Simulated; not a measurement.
Someone proposes this structure and relaxes it. Al2(mu-F)2F4 (intended: bonds 8 Al–F), every atom displaced at random, sigma 0.10 A.

```xyz
8

Al     1.2169    -0.0007     0.0033
Al    -1.4030     0.0708     0.0102
F      0.1080     1.1199    -0.1040
F      2.1067    -0.0500     1.4776
F      1.9186     0.0525    -1.5641
F      0.0715    -1.2270    -0.0106
F     -2.0167    -0.0444     1.4628
F     -2.0021     0.0789    -1.2752
```
Charge 0, spin multiplicity 1.

### Question
Does this structure survive relaxation with PBE0/def2-TZVP, restricted as run, and what comes out?

### Answer
After 6 energy evaluations the energy has fallen by 204.6 kJ/mol and the intended bonds are there. The end point (D2h): minimum.

Final geometry:
Distances (Å): Al1–F3 1.799, Al1–F4 1.628, Al1–F5 1.628, Al1–F6 1.799, Al2–F3 1.799, Al2–F6 1.799, Al2–F7 1.628, Al2–F8 1.628; angles (°): F3–Al1–F4 111.0, F3–Al1–F5 111.0, F3–Al1–F6 80.9, F4–Al1–F5 123.8, F4–Al1–F6 111.0, F5–Al1–F6 111.0, F3–Al2–F6 80.9, F3–Al2–F7 111.0, F3–Al2–F8 111.0, F6–Al2–F7 111.0, F6–Al2–F8 111.0, F7–Al2–F8 123.8, Al1–F3–Al2 99.1, Al1–F6–Al2 99.1.

Bonds are judged by distance (1.2 times the sum of covalent radii, 1.32 for bridging hydrogen, 1.5 where pieces are held stiffly; atoms across a flat four-ring of two O, N, S or halogen bridges, and doubly bridged s-block atoms, are not joined).
